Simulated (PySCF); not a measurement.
Match the calculated data to a structure.

All candidates are C5H10O2.

| technique | computed result |
| --- | --- |
| Dipole | 2.32 D [PBE0/def2-SVPD] |
| NMR, other nuclei | isotropic shieldings of nuclei other than C and H, by class: -111 (1 O), 85 (1 O) ppm [GIAO PBE0/pcSseg-1] |
| Rotational structure | rotational constants A, B, C: 4.168, 2.029, 1.948 GHz [GFN2-xTB] |
| 13C NMR | chemical shifts (computed TMS as zero) by class: 165.4 (1 C), 81.5 (1 C), 29.1 (3 C) ppm [GIAO PBE0/pcSseg-1] |
| UV, first state | lowest singlet excitation: 5.85 eV (212 nm, f = 0.002) [TDDFT PBE0/def2-SVPD] |
| Polarisability | 67.8 au [PBE0/def2-SVPD] |
| 1H NMR | chemical shifts (computed TMS as zero) by class: 8.10 (1 H), 1.58 (9 H) ppm [GIAO PBE0/pcSseg-1] |
| UV, strongest line | among the 6 lowest singlet transitions: S3 at 8.04 eV (154 nm, f = 0.130) [TDDFT PBE0/def2-SVPD] |
| Triplet | lowest triplet excitation (Tamm–Dancoff): 5.28 eV [TDA PBE0/def2-SVPD] |

Gas-phase values; electronic properties from PySCF, density fitting. Levels stand in brackets. One conformer (not necessarily the lowest) at the GFN2-xTB geometry, without solvent, vibrations or thermal averaging. Each NMR value is the plain mean over a class of atoms that symmetry, rotation or inversion makes alike.

Question: Which candidate is it?
A. `C=C(CCO)OC`
B. `CC(C)(C)OC=O`
C. `COCCCC=O`

Answer: B. It is `CC(C)(C)OC=O`. Numbering: `[CH3:1][C:2]([CH3:3])([CH3:4])[O:5][CH:6]=[O:7]`. Its formula, C5H10O2, gives 1 degree of unsaturation: 0 rings and 1 π bond in the structure found. 5 carbons fall into 3 classes; from least to most shielded: ester carbonyl carbon [C6] (165.4 ppm), sp3 carbon bound to oxygen [C2] (81.5 ppm), methyl carbon [C1/C3/C4] (29.1 ppm, 3 C, up to 5.3 ppm apart in this geometry). Hydrogen classes from least to most shielded: 1 H on an ester carbonyl carbon, C6 (8.10 ppm), 9 H on 3 methyl carbons, C1/C3/C4 (1.58 ppm, a mean of values up to 2.0 ppm apart in this geometry). The other shieldings belong to: -111 ppm, ester carbonyl oxygen [O7]; 85 ppm, ester single-bonded oxygen [O5]. The optimised geometry has point group Cs and is an asymmetric top.

The others, at the same levels:
- `COCCCC=O` fails: it has 5 carbon classes against 3; its computed 13C shifts are 207.5 (1 C), 74.1 (1 C), 61.3 (1 C), 43.5 (1 C), 25.4 (1 C) ppm, 1H shifts are 10.14 (1 H), 3.48 (3 H), 3.47 (2 H), 2.68 (2 H), 1.82 (2 H) ppm and rotational constant A is 4.875 GHz (against 4.168 GHz).
- `C=C(CCO)OC` fails: it has 5 carbon classes against 3; its computed 13C shifts are 175.3 (1 C), 84.5 (1 C), 69.4 (1 C), 55.9 (1 C), 43.6 (1 C) ppm, 1H shifts are 4.13 (1 H), 3.99 (2 H), 3.89 (1 H), 3.75 (3 H), 2.35 (1 H), 2.25 (2 H) ppm and rotational constant A is 3.951 GHz (against 4.168 GHz).

Each candidate is one conformer, not necessarily the lowest. The conformers computed, where there is a choice (atom-mapped SMILES and torsion angles):
- `[CH3:1][C:2]([CH3:3])([CH3:4])[O:5][CH:6]=[O:7]`: C1–C2–O5–C6 180°, C2–O5–C6–O7 0°
- `[CH3:1][O:2][CH2:3][CH2:4][CH2:5][CH:6]=[O:7]`: C1–O2–C3–C4 178°, O2–C3–C4–C5 -61°, C3–C4–C5–C6 -73°, C4–C5–C6–O7 -3°
- `[CH2:1]=[C:2]([CH2:3][CH2:4][OH:5])[O:6][CH3:7]`: C1–C2–C3–C4 -114°, C2–C3–C4–O5 -73°, C1–C2–O6–C7 1°, H–O5–C4–C3 45°

Timing: 5 timed runs behind this (inputs of 17 atoms) took 36 to 88 s of wall time each (median 64 s), on one thread of Arm Neoverse N1 (where recorded). Among them: PBE0/pcSseg-1 NMR shielding (3 runs), 36 to 71 s each; TDDFT PBE0/def2-SVPD, 64 s. The times give a sense of scale, and aren't a controlled comparison. Some hosts were shared with other jobs, which can slow a run.
